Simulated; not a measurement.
# Telling isomers of FH7PSiSn+ apart by their spectra

These gas-phase data were calculated for one isomer of FH7PSiSn+ at B3LYP-D3(BJ)/def2-SVP (harmonic, unscaled wavenumbers; equilibrium rotational constants with average atomic masses):

| Item | Value |
| --- | --- |
| rotational constants | 2.106, 1.726, 0.9843 GHz |
| all wavenumbers above 1500 cm⁻¹ | 2519, 2511, 2479, 2311, 2279, 1956, 1935 |

Candidates:

(1) `F[SiH2][SnH2][PH3+]`, a singlet
(2) `F[SiH2][PH2+][SnH3]`, a singlet

Question: Which structure fits?

Answer: Candidate (1). 2 modes lie between 1650 and 2000 cm⁻¹, one for each Sn–H bond, while (2) has 3.

The same quantities for all candidates:

|  | rotational constants (GHz) | wavenumbers above 1500 cm⁻¹ | E above the lowest, B3LYP-D3(BJ)/def2-SVP (kcal/mol) |
| --- | --- | --- | --- |
| (1) | 2.106, 1.726, 0.9843 | 2519, 2511, 2479, 2311, 2279, 1956, 1935 | 0.0 |
| (2) | 4.164, 0.8906, 0.7554 | 2489, 2467, 2337, 2304, 1996, 1994, 1962 | 1.9 |

Each candidate is one conformer. Atoms past krypton carry core potentials. Programs: an electronic-structure code.

Timing: 4 timed runs behind this (inputs of 11 atoms) took 32 s to 2.3 min of wall time each, on 2 threads of Intel Xeon Platinum 8375C (Ice Lake). Launch command: `dft run input.yaml --threads 2 --pin off --max-ram 4350MiB --events-out events.jsonl --progress --plain --runs-dir runs`. The hosts were shared, and the program was a development build.
